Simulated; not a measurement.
Reactions of `BCC(=N)N`.

Calculated with an electronic-structure code (gas phase, PBE0-D4/def2-TZVP geometries, no zero-point term in ΔE). CBS: MP2 limit from def2 TZ/QZ plus the TZ coupled-cluster correction, frozen cores. This one scheme is used for every species. Functionals use def2-TZVPP. For As, Ge outer-core shells are correlated without core-valence functions, which leaves a few kJ/mol of doubt a bond. Scalar relativity is left out up to krypton. One conformer a species, not always the lowest. Close contacts that the SMILES don't draw, and that count in the energies: S···B 2.10 Å in `B[Si](C)(F)S`.

| reaction | PBE0-D4 (kJ/mol) | B2PLYP (kJ/mol) | CCSD/CBS(def2) (kJ/mol) | PBE-D4 (kJ/mol) |
| --- | --- | --- | --- | --- |
| `BCC(=N)N` + H–F → `BF` + `CC(=N)N` | -135 | -150 | -138 | -136 |
| `BCC(=N)N` + `[CH3][Ge]([F])([F])[AlH2]` → `[BH2][Ge]([F])([F])[AlH2]` + `CCC(=N)N` | 62 | 63 | 61 | 61 |
| `BCC(=N)N` + `OB1CO1` → `BOB1CO1` + `CC(=N)N` | -107 | -119 | -116 | -105 |
| `BCC(=N)N` + `CCN[SiH2]Cl` → `BN(CC)[SiH2]Cl` + `CC(=N)N` | -130 | -135 | -132 | -131 |
| `BCC(=N)N` + `C[Si](C)(F)S` → `B[Si](C)(F)S` + `CCC(=N)N` | 48 | 67 | 75 | 35 |
| `BCC(=N)N` + `NCCN` → `BNCCN` + `CC(=N)N` | -160 | -165 | -158 | -162 |
| `BCC(=N)N` + `[SiH3]C[AsH2]` → `B[AsH]C[SiH3]` + `CC(=N)N` | -22 | -20 | -22 | -24 |
| `BCC(=N)N` + `CC1[SiH2]S1` → `BC1[SiH2]S1` + `CCC(=N)N` | -36 | -35 | -35 | -37 |
| `BCC(=N)N` + HCl → `N=C(N)Cl` + `BC` | 5 | 3 | 15 | -3 |
| `BCC(=N)N` + `C[SiH2]N[SiH3]` → `BN([SiH3])[SiH2]C` + `CC(=N)N` | -124 | -126 | -124 | -125 |

Question: Give the CCSD(T)/CBS values in the same order. (An estimate is asked.)

Answer: the program gave: -137, 62, -115, -135, 66, -160, -24, -37, 13, -126 kJ/mol.

Largest T1 diagnostic: 0.015, for `BOB1CO1`.

Wall times of runs on species here (2 to 15 atoms): PBE-D4/def2-TZVPP single point (24 runs), 0.2 to 3.8 s each on 2 to 4 threads, plus one NVIDIA H100 GPU for 2 of the runs; PBE0-D4/def2-TZVP vibrational analysis (18 runs), 1.2 s to 3.5 min each on 2 to 4 threads, plus one NVIDIA H100 GPU for one of the runs. They ran on various AMD EPYC, Arm Neoverse and Intel Xeon processors (where recorded). Some hosts and some GPUs were shared, and the program was a development build.
